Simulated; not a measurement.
Two members of one family (Tin-oxo drums), computed with an electronic-structure code in the gas phase; def2 core potentials for Sn, no spin–orbit coupling. The two geometries come from different levels. Binding counts from free atoms in the multiplicity of their measured ground term, without zero-point energy. Sets without diffuse functions give affinities that are too small. A dash marks a value that wasn't run or was left out as unsound. The structures are stationary points that may keep the symmetry of their start. Remarks come from the PBE and PBE0 runs and from stability tests at other levels; not every state was tested. A HOMO above zero means that the electron is unbound at that level and held by the basis, or that self-interaction error raises the level; the energy of removing that electron tells which.

First: [RSn(O)(O2CR')]6, R = Me, R' = H (singlet, charge 0, r2SCAN-D4/def2-SVP geometry).

Cartesian coordinates in Å:
```
Sn -0.795 -2.125 -1.088
O 0.756 -0.884 -1.786
Sn 2.390 0.002 -0.790
O 1.743 0.235 1.201
Sn 0.339 -0.836 2.352
O -1.024 -1.612 0.944
O -1.743 -0.235 -1.201
Sn -0.339 0.835 -2.351
O 1.024 1.612 -0.944
Sn 0.795 2.125 1.088
O -0.756 0.884 1.786
Sn -2.390 -0.002 0.789
C 0.209 -3.996 -0.923
O -1.310 -2.402 -3.205
O -1.094 -0.316 -4.061
C -1.366 -1.542 -4.121
O -2.795 -3.018 -0.925
O -3.933 -1.484 0.292
C -3.816 -2.555 -0.357
C 3.714 -1.660 -0.628
O 3.115 0.543 -2.791
O 1.228 1.220 -3.843
C 2.463 0.996 -3.765
O 3.933 1.484 -0.293
O 2.794 3.017 0.924
C 3.816 2.554 0.357
C 1.462 -2.570 2.872
O 1.093 0.317 4.062
O 1.310 2.402 3.205
C 1.366 1.542 4.121
O -1.229 -1.220 3.843
O -3.116 -0.543 2.790
C -2.463 -0.998 3.764
C -1.462 2.570 -2.870
C -0.208 3.997 0.923
C -3.714 1.660 0.626
H 1.252 -3.823 -0.620
H -0.310 -4.611 -0.175
H 0.184 -4.488 -1.905
H -1.700 -1.915 -5.115
H -4.737 -3.175 -0.438
H 4.742 -1.274 -0.635
H 3.521 -2.190 0.316
H 3.550 -2.326 -1.486
H 3.056 1.234 -4.675
H 4.737 3.174 0.439
H 2.515 -2.287 2.995
H 1.059 -2.959 3.817
H 1.354 -3.326 2.082
H 1.700 1.915 5.115
H -3.058 -1.235 4.675
H -2.514 2.285 -3.003
H -1.363 3.321 -2.074
H -1.053 2.967 -3.808
H -1.255 3.824 0.637
H -0.166 4.496 1.900
H 0.302 4.605 0.163
H -4.742 1.273 0.621
H -3.559 2.320 1.490
H -3.512 2.196 -0.312
```

```csv
level,HOMO (eV),LUMO (eV),gap (eV),vertical EA (eV),binding per atom (eV)
PBE-D4/def2-SVP,-6.29,-1.91,4.38,0.35,4.54
r2SCAN-D4/def2-SVP,-6.65,-1.75,4.90,–,4.41
PBE0-D4/def2-SVP,-7.65,-1.09,6.57,0.04,4.38
```

Remarks: HOMO above zero (-1 doublet).

Second: [RSn(O)(O2CR')]6, R = H, R' = Me (singlet, charge 0, PBE-D4/def2-SVP geometry).

Cartesian coordinates in Å:
```
Sn -0.308 -0.721 -2.414
O -1.345 -1.518 -0.736
Sn -2.285 -0.604 0.939
O -1.312 1.278 1.132
Sn -0.273 2.513 -0.252
O 0.397 1.180 -1.767
O 1.312 -1.277 -1.132
Sn 0.272 -2.513 0.251
O -0.398 -1.179 1.768
Sn 0.308 0.721 2.414
O 1.344 1.518 0.736
Sn 2.285 0.605 -0.939
O -0.300 -2.780 -3.192
O 0.236 -4.014 -1.357
C -0.041 -3.872 -2.592
C -0.099 -5.134 -3.425
O 1.151 -0.535 -4.051
O 2.998 0.274 -2.995
C 2.363 -0.147 -4.016
C 3.119 -0.155 -5.326
O -3.025 -2.618 1.430
O -1.204 -3.933 1.058
C -2.408 -3.733 1.422
C -3.175 -4.935 1.926
O -2.999 -0.274 2.995
O -1.151 0.535 4.051
C -2.363 0.145 4.016
C -3.118 0.151 5.328
O -0.236 4.015 1.357
O 0.299 2.780 3.192
C 0.042 3.873 2.591
C 0.102 5.135 3.424
O 1.204 3.933 -1.058
O 3.024 2.619 -1.431
C 2.407 3.733 -1.422
C 3.173 4.936 -1.926
H -1.624 -0.254 -3.417
H 0.156 -4.916 -4.477
H 0.567 -5.907 -3.002
H -1.138 -5.523 -3.396
H 3.034 0.852 -5.786
H 4.192 -0.355 -5.151
H 2.682 -0.893 -6.023
H -3.787 -0.127 0.251
H -2.787 -5.863 1.468
H -3.029 -5.005 3.024
H -4.256 -4.813 1.734
H -3.024 -0.854 5.789
H -2.686 0.894 6.023
H -4.192 0.343 5.153
H -1.583 3.283 -1.056
H -0.154 4.918 4.477
H 1.141 5.522 3.395
H -0.564 5.909 3.001
H 2.794 5.863 -1.458
H 4.256 4.809 -1.745
H 3.017 5.015 -3.022
H 1.582 -3.282 1.056
H 1.623 0.255 3.417
H 3.785 0.128 -0.250
```

Estimate the same table for the second.


```tsv
level	HOMO (eV)	LUMO (eV)	gap (eV)	vertical EA (eV)	binding per atom (eV)
PBE-D4/def2-SVP	-6.28	-2.14	4.15	0.56	4.54
r2SCAN-D4/def2-SVP	-6.73	-2.00	4.73	–	4.40
PBE0-D4/def2-SVP	-7.92	-1.35	6.58	0.28	4.37
```

Remarks: HOMO above zero (-1 doublet).

Wall time of the runs with 60 atoms in the input: PBE-D4/def2-SVP single point (5 runs), 4.5 to 16 s each; r2SCAN-D4/def2-SVP single point (2 runs), 6.5 to 7.5 s each; PBE0-D4/def2-SVP single point (8 runs), 8.1 to 45 s each; PBE-D4/def2-SVP relaxation, 25 s; r2SCAN-D4/def2-SVP relaxation, 2.1 min. They ran on one NVIDIA H100 GPU, with 4 threads of AMD EPYC 7R13. Launch command of the longest: `dft run in.yaml --threads 4 --pin off --events-out ev --progress --plain --max-ram 66560MiB --backend cuda --devices 0, --max-vram 37GiB`. This isn't a like-for-like benchmark. The hosts and some GPUs were shared, so the times are rough. The program was a development build.
